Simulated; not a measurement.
Reactions of ClGeHS, SMILES `[SH][Ge][Cl]`.

Gas-phase electronic energies from the program, PBE0-D4/def2-TZVP geometries. CCSD(T)/CBS adds triple-zeta CCSD(T) − MP2 to the extrapolated MP2 energy (def2 sets, frozen cores). This one scheme is used for every species. Functionals use def2-TZVPP. Elements past krypton have def2 core potentials. For Br, Ge, In, Sn outer-core shells are correlated without core-valence functions, which leaves a few kJ/mol of doubt a bond. Scalar relativity is left out up to krypton. One conformer a species, not always the lowest.

```csv
reaction,CCSD(T)/CBS(def2) (kcal/mol)
`[SH][Ge][Cl]` + `[OH][In]([Cl])[Br]` → `[SH][Ge][Br]` + `[OH][In]([Cl])[Cl]`,?
`[SH][Ge][Cl]` + H₂O → `[OH][Ge][Cl]` + H₂S,0.8
`[SH][Ge][Cl]` + `CC(C)OBS` → `CC(C)[O][Ge][Cl]` + `SBS`,13.4
`[SH][Ge][Cl]` + H₂O → `[OH][Ge][SH]` + HCl,?
`[SH][Ge][Cl]` + `[CH3][GeH]([F])[Cl]` → `[F][Ge][SH]` + `[CH3][GeH]([Cl])[Cl]`,-0.1
`[SH][Ge][Cl]` + `N[SiH]1N=C1F` → `[NH2][Ge][SH]` + `FC1=N[SiH]1Cl`,7.3
`[SH][Ge][Cl]` + NH₃ → `[NH2][Ge][Cl]` + H₂S,5.1
`[SH][Ge][Cl]` + `[OH][SnH2][SH]` → `[SH][Ge][SH]` + `[OH][SnH2][Cl]`,-2.5
```

Question: Fill in the missing values. (Estimate.)

Answer: the program gave: `[SH][Ge][Cl]` + `[OH][In]([Cl])[Br]` → `[SH][Ge][Br]` + `[OH][In]([Cl])[Cl]`: +2.7 kcal/mol; `[SH][Ge][Cl]` + H₂O → `[OH][Ge][SH]` + HCl: +9.0 kcal/mol.

Largest T1 diagnostic: 0.015, for `[F][Ge][SH]`.

Wall times of runs on species here (2 to 15 atoms): PBE0-D4/def2-TZVPP single point (23 runs), 0.2 to 25 s each on 2 to 4 threads, plus one NVIDIA H100 GPU for 2 of the runs; PBE0-D4/def2-TZVP vibrational analysis (20 runs), 0.8 s to 3.1 min each on 2 to 4 threads. They ran on various AMD EPYC, Arm Neoverse and Intel Xeon processors (where recorded). Some hosts and some GPUs were shared with other jobs. The program was a development build.
